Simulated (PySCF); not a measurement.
# From MP2 to CCSD(T): MBi along the halogens

MP2 and CCSD(T) in PySCF with def2-SVP on every atom (core potentials on Bi, At), for the lowest determinant that a PBE0 search found; no spin–orbit coupling.

| molecule | state (unpaired electrons) | MP2 Re (Å) | MP2 ωe (cm⁻¹) | MP2 De (eV) | CCSD(T) Re (Å) | CCSD(T) ωe (cm⁻¹) | CCSD(T) De (eV) |
| --- | --- | --- | --- | --- | --- | --- | --- |
| BiF | triplet (π ↑↑) | 2.048 | 576 | 3.25 | 2.055 | 564 | 3.03 |
| BiCl | triplet (π ↑↑) | 2.475 | 344 | 2.34 | ? | ? | ? |
| BiBr | triplet (π ↑↑) | 2.621 | 228 | 2.16 | 2.640 | 220 | 2.09 |
| BiAt | triplet (π ↑↑) | 2.905 | 155 | 1.59 | 2.937 | 140 | 1.57 |

(1) Estimate the CCSD(T) values of BiCl by adding the mean shift from MP2 to CCSD(T) of the other rows, and compare with the calculation.

(2) What are the mean differences of MP2 from CCSD(T) over the whole series?

In a basis of this size CCSD(T) is itself not converged; it tends to give bonds that are too long and too weak.

Correlated steps freeze the inner cores (5 to 13 orbitals); shallow outer-core shells are correlated. Correlated levels converge slowly with the basis: in double zeta they bind strong bonds too weakly, by up to about 1 eV, and carry superposition errors of some tenths. Spin–orbit coupling is left out, which matters for elements this heavy, above all for dissociation energies. States were picked by a PBE0 search and need not be the measured ground states.

Results:

(1) The mean shifts are +1.9 pm, -12 cm⁻¹ and -0.10 eV, which give 2.494 Å, 332 cm⁻¹ and 2.24 eV. CCSD(T)/def2-SVP gives Re = 2.490 Å, ωe = 332 cm⁻¹, De = 2.28 eV.

(2) Re -1.8 pm, ωe +12 cm⁻¹, De +0.09 eV.
